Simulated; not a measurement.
Geometry optimisation, DFT LDA, scalar-relativistic, plane waves, PAW.

Input file:

```yaml
crystal:
  lattice:
    - [7.53, 0.0, 0.0]
    - [-3.765, 6.521171, 0.0]
    - [0.0, 0.0, 13.0]
  atoms:
    - { symbol: B, position: [0.0, 0.0, 0.0769231] }
    - { symbol: "N", position: [0.2222222, 0.1111111, 0.0769231] }
    - { symbol: B, position: [0.0, 0.3333333, 0.0769231] }
    - { symbol: "N", position: [0.2222222, 0.4444444, 0.0769231] }
    - { symbol: B, position: [0.0, 0.6666667, 0.0769231] }
    - { symbol: "N", position: [0.2222222, 0.7777778, 0.0769231] }
    - { symbol: B, position: [0.3333333, 0.0, 0.0769231] }
    - { symbol: "N", position: [0.5555556, 0.1111111, 0.0769231] }
    - { symbol: B, position: [0.3333333, 0.3333333, 0.0769231] }
    - { symbol: "N", position: [0.5555556, 0.4444444, 0.0769231] }
    - { symbol: B, position: [0.3333333, 0.6666667, 0.0769231] }
    - { symbol: "N", position: [0.5555556, 0.7777778, 0.0769231] }
    - { symbol: B, position: [0.6666667, 0.0, 0.0769231] }
    - { symbol: "N", position: [0.8888889, 0.1111111, 0.0769231] }
    - { symbol: B, position: [0.6666667, 0.3333333, 0.0769231] }
    - { symbol: "N", position: [0.8888889, 0.4444444, 0.0769231] }
    - { symbol: B, position: [0.6666667, 0.6666667, 0.0769231] }
    - { symbol: "N", position: [0.8888889, 0.7777778, 0.0769231] }
    - { symbol: H, position: [0.4578553, 0.5249516, 0.0530769], spin: 1.0 }
magnetization:
  spin_polarized: true
basis:
  ecutwfc: 420.0
kpoints:
  mp_grid: { grid: [2, 2, 1] }
hamiltonian:
  xc: lda
scf:
  occupations: { method: gaussian, width: 0.02 }
  lower_state_search: "off"
relax:
  f_tol: 0.03
  max_steps: 60
  adjacent_minimum: "off"
```

Command:

```bash
$ dft run input.yaml --threads 2 --pin off --max-ram 5120MiB --backend cpu --events-out ev --progress --plain --runs-dir out
```

Task: Where does it end, and by what steps?

Result: It converged. The force dipped under the threshold on the way, but the program's further checks kept it going. Limits of this set-up: coarse k mesh, slab without dipole correction. After 13 steps the energy has fallen by 4.100 eV; H19 moved furthest, 1.70 Å.

```
step  energy less start (eV)  largest force component (eV/Å)  accepted
   0                  0.0000                           4.055       yes
   1                 -0.7114                           3.289       yes
   2                 -1.4658                           3.209       yes
   3                 -2.2424                           2.629       yes
   4                 -2.8575                           2.360       yes
   5                 -3.2903                           1.457       yes
   6                 -3.5419                           1.148       yes
   7                 -3.7330                           0.604       yes
   8                 -3.8592                           0.469       yes
   9                 -3.9855                           0.523       yes
  10                 -4.0778                           0.202       yes
  11                 -4.0984                           0.084       yes
  12                 -4.0995                           0.009       yes
  13                 -4.0995                           0.009       yes
```

```xyz
19
Lattice="7.5300 0.0000 0.0000 -3.7650 6.5212 0.0000 0.0000 0.0000 13.0000" Properties=species:S:1:pos:R:3
B 0.012 0.061 1.080
N 1.266 0.772 1.060
B -1.247 2.242 1.080
N -0.005 2.973 1.061
B -2.499 4.413 1.109
N -1.245 5.137 1.106
B 2.520 0.061 1.079
N 3.776 0.791 1.064
B 1.266 2.240 0.852
N 2.538 2.973 1.061
B 0.007 4.415 1.080
N 1.266 5.137 1.065
B 5.031 0.066 1.065
N 6.287 0.791 1.064
B 3.780 2.242 1.080
N 5.031 2.965 1.107
B 2.526 4.415 1.080
N 3.777 5.137 1.106
H 1.267 2.242 -0.509
```

Run time: 84 s on 2 threads of Arm Neoverse V2, on a shared host, peak memory 0.92 GiB.
